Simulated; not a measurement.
Values are calculated unless marked as measured or tabulated.
Exchange energies: the exact (Fock) value of the Kohn-Sham orbitals and density-functional approximations, in hartree. Species: Ge2+ [Ar] 3d10 4s2; Cn [Rn] 5f14 6d10 7s2. Level of theory: non-relativistic Kohn-Sham, exchange-only LDA, spin-polarised, spherical densities, point nucleus (a radial shooting solver on a logarithmic mesh with Libxc functionals). Every spin shell is full or empty, so the densities are truly spherical. Functionals are evaluated on that one density, not self-consistently.

functional      Ge2+        Cn
exact       -76.7306  -595.045
LDA          -72.418   -575.54
OPTX         -77.481   -608.45
WC           -76.108   -591.72
SOGGA        -74.857   -585.58
TPSS         -76.849   -591.95
SCAN         -77.024   -594.70
r2SCAN       -76.825   -593.42
MVS          -76.837   -595.05

Run times: of two timed runs behind this, the shorter took 0.23 s of wall time and the longer 0.51 s, on one thread (processor not recorded).
